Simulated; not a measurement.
Og, 118 electrons, occupied as [Rn] 5f14 6d10 7s2 7p6 (a chosen configuration; the ground configuration is not known).

All-electron calculation, scalar-relativistic Kohn-Sham, PBEsol, spin-polarised, spherical densities, point nucleus. Program: a radial shooting solver on a logarithmic mesh with Libxc functionals.

Energy parts (hartree):
total: -54480.5273
kinetic: 79150.2012
electron-nucleus: -151729.7221
Hartree: 18848.3822
exchange-correlation: -749.3886

Orbitals (lengths in bohr, moments of r in powers of bohr; <r^-3> diverges for s and p1/2; r(max) is where P^2 peaks):
orbital  occ.  eigenvalue (hartree)  <r^-3>   <1/r>    r(max)
1s          2             -8304.939       -   229.7  0.004351
2s          2             -1742.066       -   53.69   0.03020
2p          6             -1231.691  151600   33.77   0.02961
3s          2             -472.7830       -   18.51   0.08899
3p          6             -338.1339   40900   13.25    0.1007
3d         10             -269.5797    3265   11.78   0.08396
4s          2             -139.2529       -   7.966    0.1983
4p          6             -95.99928   12160   6.064    0.2292
4d         10             -69.99879   921.6   5.387    0.2325
4f         14             -46.96824   216.2   5.005    0.1949
5s          2             -38.60685       -   3.773    0.3929
5p          6             -24.04920    3627   2.938    0.4620
5d         10             -14.36924   247.6   2.519    0.5065
5f         14              -5.67546   45.63   2.112    0.5458
6s          2              -8.32647       -   1.769    0.7603
6p          6              -4.10743   842.4   1.332    0.9352
6d         10              -1.32153   41.28  0.9991     1.148
7s          2              -1.05375       -  0.7376     1.598
7p          6              -0.26190   93.98  0.4688     2.266

The highest occupied level is 7p at -7.127 eV. Summed over all electrons, <r^2> = 97.39 bohr^2, which gives a Langevin (diamagnetic) susceptibility term of -77.1 x 10^-6 cm^3/mol. The density falls to 0.001 e/bohr^3 at r = 4.77 bohr.

Cost: the calculation behind this needed 0.42 s of wall time on one thread (processor not recorded).
